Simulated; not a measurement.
# What each rung costs, and what it gives

Saddle point of C₂H₈AlFO, closed shell (C₂H₇AlO ([CH3][Al]([CH3])[OH]) + HF → CH₄AlFO ([CH3][Al]([OH])[F]) + CH₄; bonds formed: C2–H5; dative contacts that become bonds: Al1–F6; bonds broken: Al1–C2, H5–F6), PBE0-D4/def2-TZVP structure:

```
13
angstrom
Al -0.4777 0.2165 -0.0704
C 1.1630 0.0354 1.1579
C -0.2632 -0.2192 -1.9466
O -1.5956 1.4281 0.3467
H -0.0420 -1.0940 1.2682
F -0.9478 -1.4333 0.9328
H 1.2123 0.9960 1.6794
H 2.0103 -0.0304 0.4681
H 1.3949 -0.7067 1.9393
H 0.2497 -1.1740 -2.0915
H 0.3213 0.5460 -2.4671
H -1.2309 -0.2792 -2.4517
H -1.7941 1.7146 1.2349
```

Barriers are electronic and count from the start structure reached by relaxing down the imaginary mode.

Program: an electronic-structure code. Basis: as named in each row. Cores are frozen in the correlated methods. B3LYP uses VWN-RPA correlation. Extrapolation: Hartree–Fock as exp(−7.88 √X), correlation as X^−2.97.

Times are rough, for one single point on 8 threads of a shared host (Intel Xeon).

The estimate by CCSD(T) at an estimated basis limit (MP2 extrapolated from triple and quadruple zeta, plus CCSD(T) − MP2 in triple zeta) is 3.79 kcal/mol.

| method | basis | time (s) | barrier (kcal/mol) | method less estimate |
| --- | --- | --- | --- | --- |
| HF | STO-3G | under 1 | 20.01 | 16.22 |
| PBE-D4 | STO-3G | under 1 | -1.16 | -4.95 |
| SPW92 | def2-SVP | under 1 | -6.37 | -10.15 |
| B3LYP-D4 | 6-31G | 1 | 3.27 | -0.52 |
| PBE-D4 | def2-SVP | 1 | -2.23 | -6.01 |
| PBE0-D4 | def2-SVP | 1 | 0.05 | -3.74 |
| SPW92 | def2-TZVPP | 2 | -4.17 | -7.95 |
| PBE-D4 | def2-TZVPP | 3 | -0.30 | -4.09 |
| BLYP-D4 | def2-TZVPP | 3 | 1.49 | -2.30 |
| B3LYP-D4 | def2-TZVPP | 3 | 2.56 | -1.22 |
| wB97M-V | def2-SVP | 4 | 1.26 | -2.53 |
| BHLYP-D4 | def2-TZVPP | 4 | 4.62 | 0.83 |
| PBE0-D4 | def2-TZVPP | 4 | 1.39 | -2.40 |
| r2SCAN-D4 | def2-TZVPP | 4 | 0.53 | -3.26 |
| CAM-B3LYP-D4 | def2-TZVPP | 5 | 2.38 | -1.41 |
| r2SCAN0-D4 | def2-TZVPP | 5 | 1.83 | -1.96 |
| CCSD(T) | def2-SVP | 6 | 4.01 | 0.23 |
| RPA on PBE | def2-TZVPP | 6 | 3.95 | 0.16 |
| B2PLYP | def2-TZVPP | 7 | 3.11 | -0.68 |
| PBE-QIDH | def2-TZVPP | 7 | 2.64 | -1.15 |
| B97M-V | def2-TZVPP | 8 | 3.66 | -0.13 |
| wB97X-V | def2-TZVPP | 8 | 2.86 | -0.93 |
| wB97M-V | def2-TZVPP | 8 | 2.94 | -0.85 |
| MP2 | def2-QZVPP | 28 | 2.94 | -0.84 |
| CCSD(T) | def2-TZVPP | 130 | 3.84 | 0.05 |

All methods are single points on the PBE0-D4 structures; a negative value means that the method puts the saddle structure below the start.

The T1 diagnostic stays at or below 0.012.

Labels in which every atom is bracketed show which atoms are joined, not bond orders.
